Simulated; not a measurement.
Harmonic frequencies (cm⁻¹) at PBE0-D4/def2-TZVP from the program: 125, 168, 181, 303, 342, 411, 449, 658, 802, 850, 934, 1026, 1086, 1113, 1227, 1383, 1455, 1458, 1844, 2584, 2684, 3057, 3126, 3161.

Which molecule is it?
A. `BC1=C(C)S1`
B. `CN1[SiH2][SiH]1F`
C. `BC(C)=N`
D. `BC1=C(S)C1`

A.

Wall-clock times of runs on species here: PBE0-D4/def2-TZVP vibrational analysis (4 runs), 2.3 to 3.9 min each. They ran on 2 to 4 threads of Arm Neoverse V1 (where recorded). Some shared hosts; development build.
